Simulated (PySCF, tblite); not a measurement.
Isomers of C4H11ClOSi2, one GFN2-xTB conformer each. Single-point energies are computed at PBE0/pcSseg-1 (PySCF, gas phase, no added dispersion term), electronic only.

```tsv
SMILES	GFN2-xTB relative energy (kJ/mol)
CC(=O)[Si@@H](C)[SiH2]CCl	373.9
CO[SiH2]/C=C(\C)[SiH2]Cl	87.3
[SiH3]OC[SiH2]C/C=C/Cl	196.6
CC[Si@@H]1C[C@H](Cl)[SiH2]O1	0.0
C=C(Cl)CC[SiH2][SiH2]O	200.7
```

Conformers: `[CH3:1][C:2](=[O:3])[Si@@H:4]([CH3:5])[SiH2:6][CH2:7][Cl:8]` with C1–C2–Si4–C5 -31°, C2–Si4–Si6–C7 139°, Si4–Si6–C7–Cl8 54°; `[CH3:1][O:2][SiH2:3]/[CH:4]=[C:5](\[CH3:6])[SiH2:7][Cl:8]` with C1–O2–Si3–C4 178°, O2–Si3–C4–C5 65°, C4–C5–Si7–Cl8 -124°; `[SiH3:1][O:2][CH2:3][SiH2:4][CH2:5]/[CH:6]=[CH:7]/[Cl:8]` with Si1–O2–C3–Si4 179°, O2–C3–Si4–C5 -58°, C3–Si4–C5–C6 179°, Si4–C5–C6–C7 -105°; `[CH3:1][CH2:2][Si@@H:3]1[CH2:4][C@H:5]([Cl:6])[SiH2:7][O:8]1` with C1–C2–Si3–C4 -74°, C2–Si3–C4–C5 -144°, Si3–C4–C5–Cl6 158°, C4–C5–Si7–O8 -27°, C5–Si7–O8–Si3 7°; `[CH2:1]=[C:2]([Cl:3])[CH2:4][CH2:5][SiH2:6][SiH2:7][OH:8]` with C1–C2–C4–C5 106°, C2–C4–C5–Si6 -65°, C4–C5–Si6–Si7 -58°, C5–Si6–Si7–O8 70°, Si6–Si7–O8–H 177°.

Question: What does PBE0/pcSseg-1 give for the same structures?

Answer: 
```tsv
SMILES	PBE0/pcSseg-1 E (Eh)	PBE0/pcSseg-1 (kJ/mol)	GFN2-xTB (kJ/mol)	point group
CC[Si@@H]1C[C@H](Cl)[SiH2]O1	-1272.81107	0.0	0.0	C1
CO[SiH2]/C=C(\C)[SiH2]Cl	-1272.76695	115.8	87.3	C1
C=C(Cl)CC[SiH2][SiH2]O	-1272.72963	213.8	200.7	C1
CC(=O)[Si@@H](C)[SiH2]CCl	-1272.71861	242.7	373.9	C1
[SiH3]OC[SiH2]C/C=C/Cl	-1272.70299	283.8	196.6	C1
```

Both levels put the same isomer lowest; measured from each level's own lowest isomer, the values differ by up to 131.2 kJ/mol (CC(=O)[Si@@H](C)[SiH2]CCl: 373.9 against 242.7). As drawn, the highest has a C=C bond outside aromatic rings, which the lowest lacks.

Question: Which frontier levels, dipoles and rotational constants go with these structures?

Answer: 
| SMILES | HOMO (eV, PBE0/pcSseg-1) | LUMO (eV) | dipole (D) | A, B, C (MHz) |
| --- | --- | --- | --- | --- |
| CC[Si@@H]1C[C@H](Cl)[SiH2]O1 | -7.78 | 0.01 | 1.93 | 2122, 678.6, 553.7 |
| CO[SiH2]/C=C(\C)[SiH2]Cl | -7.88 | -1.08 | 2.36 | 3418, 410.3, 401.5 |
| C=C(Cl)CC[SiH2][SiH2]O | -7.19 | -0.37 | 2.80 | 2136, 610.6, 535.4 |
| CC(=O)[Si@@H](C)[SiH2]CCl | -6.72 | -1.12 | 2.26 | 2045, 567.1, 514.8 |
| [SiH3]OC[SiH2]C/C=C/Cl | -6.88 | -0.09 | 2.97 | 2958, 329.8, 308.6 |

Question: What happens when harmonic zero-point energies from GFN2-xTB frequencies are added?

Answer: 
```csv
SMILES,ZPE (kJ/mol),electronic (kJ/mol),with ZPE (kJ/mol)
CC[Si@@H]1C[C@H](Cl)[SiH2]O1,369.1,0.0,0.0
CO[SiH2]/C=C(\C)[SiH2]Cl,354.0,115.8,100.7
C=C(Cl)CC[SiH2][SiH2]O,352.8,213.8,197.5
CC(=O)[Si@@H](C)[SiH2]CCl,353.5,242.7,227.2
[SiH3]OC[SiH2]C/C=C/Cl,344.8,283.8,259.5
```

The zero-point energies span 24.3 kJ/mol. The order is unchanged.

Wall-clock times with 19 atoms in the input: PBE0/pcSseg-1 NMR shielding in PySCF (5 runs), 38 to 71 s each. They ran on one thread of various Arm Neoverse processors. The times give a sense of scale. The hosts were shared with other jobs.
